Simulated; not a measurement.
All-electron atom: H in 1s1 (the NIST ground configuration). Calculated with a radial shooting solver on a logarithmic mesh with Libxc functionals: Dirac Kohn-Sham, SOGGA, spin-unpolarised, spherical densities, finite nucleus; Gaussian nuclear charge, rms radius 0.8783 fm.

Normalised radial functions P(r) = r R(r) (large component), r in bohr:

```
   r/bohr * 1s1/2 (the largest magnitude, 0.697, reaches the edge; | marks zero)
   0.1182 |               *
   0.1491 |                  *
    0.188 |                      *
   0.2371 |                           *
   0.2991 |                                *
   0.3771 |                                     *
   0.4756 |                                           *
   0.5998 |                                                *
   0.7564 |                                                    *
    0.954 |                                                      *
    1.203 |                                                      *
    1.517 |                                                  *
    1.913 |                                            *
    2.413 |                                   *
    3.043 |                         *
    3.838 |                *
     4.84 |        *
    6.104 |   *
```

1s1/2: eigenvalue -6.215 eV, 0 radial nodes, <r> = 1.66 bohr, 90 % of the charge inside 3.00 bohr.

Time and hardware: the calculation behind this took 0.04 s of wall time on one thread (processor not recorded).
